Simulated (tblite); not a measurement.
Compound: C₆H₃ClF (doublet state).
SMILES: `c1c[c]cc(c1Cl)F`

Method: GFN2-xTB as coded in tblite; computed harmonic values from a numerical Hessian at the method's own geometry, unscaled. Against measured fundamentals such values can be off by several per cent, at times by over 20. Open shells enter through the occupations alone, without spin polarisation, and single modes of such species can be off by tens of per cent.

Harmonic wavenumbers (cm⁻¹): 148.4, 196.7, 242.6, 346.2, 396.7, 465.2, 481.2, 503.5, 621.5, 654.7, 782.8, 786.1, 839.1, 886.8, 1012.3, 1069.3, 1129.1, 1184.9, 1213.3, 1264.0, 1386.3, 1424.8, 1496.2, 1597.8, 3092.3, 3098.2, 3102.0.

A = 2895, B = 1637, C = 1046 MHz; mass 128.991 u (most abundant isotopes); point group Cs, symmetry number 1; spin multiplicity 2.

Question: What is the zero-point energy?

Answer: Half the sum of the wavenumbers: 14711 cm⁻¹ = 175.98 kJ/mol.

Question: Entropy at 400 K, 1 bar (ideal gas, RRHO, classical rotation)?

Answer: Translation 175.57, rotation 123.17, vibration 80.48, spin (R ln 2) 5.76: S = 385.0 J/(mol K).

Question: And Cp and H(400 K) − H(0)?

Answer: Cp = 137.87 J/(mol K), of which vibrations give 104.61 (their classical limit is 27 R = 224.5); H(400 K) − H(0) = 32.69 kJ/mol without the zero-point energy, 19.39 from vibrations.

Question: How do the functions run with temperature in this model?

Answer: 
| T (K) | S (J/(mol K)) | Cp (J/(mol K)) | H − H(0) (kJ/mol) | G − H(0) (kJ/mol) | ln q(vib) |
| --- | --- | --- | --- | --- | --- |
| 50 | 236.2 | 36.8 | 1.70 | -10.11 | 0.02 |
| 100 | 265.7 | 50.4 | 3.87 | -22.71 | 0.23 |
| 298.15 | 348.4 | 111.3 | 19.96 | -83.93 | 2.41 |
| 373.15 | 375.6 | 131.4 | 29.07 | -111.09 | 3.46 |
| 500 | 418.1 | 158.7 | 47.56 | -161.48 | 5.33 |
| 750 | 489.6 | 192.8 | 91.93 | -275.25 | 9.00 |
| 1000 | 548.0 | 212.3 | 142.78 | -405.18 | 12.44 |

q(vib) and H(0) count from the zero-point level.

Question: Which modes carry the vibrational entropy at 400 K?

Answer: 148.4 cm⁻¹: 13.63; 196.7 cm⁻¹: 11.36; 242.6 cm⁻¹: 9.71; 346.2 cm⁻¹: 7.01; 396.7 cm⁻¹: 6.03; 465.2 cm⁻¹: 4.94 J/(mol K); the other 21 give 27.80 together.

Question: What must be added to the electronic energy to get the Gibbs energy at 400 K and 1 bar?

Answer: ZPE + [H(400 K) − H(0)] − T·S = 175.98 + 32.69 − 153.99 = 54.68 kJ/mol.

Question: Blend soft modes into free rotors: weight 1/[1 + (100 cm⁻¹/ν̃)⁴] for the oscillator and the rest for a rotor with moment μB/(μ + B), μ = h/(8π²ν), B = 10⁻⁴⁴ kg m². What vibrational entropy results?

Answer: 80.08 J/(mol K) in place of 80.48, which changes −T·S at 400 K by +0.16 kJ/mol.

Hindered rotation and anharmonicity are outside this model.

Time and hardware: the GFN2-xTB harmonic vibrations run behind this (11 atoms in its input) took 0.31 s of wall time on one thread of Arm Neoverse V1. The host was shared with other jobs.
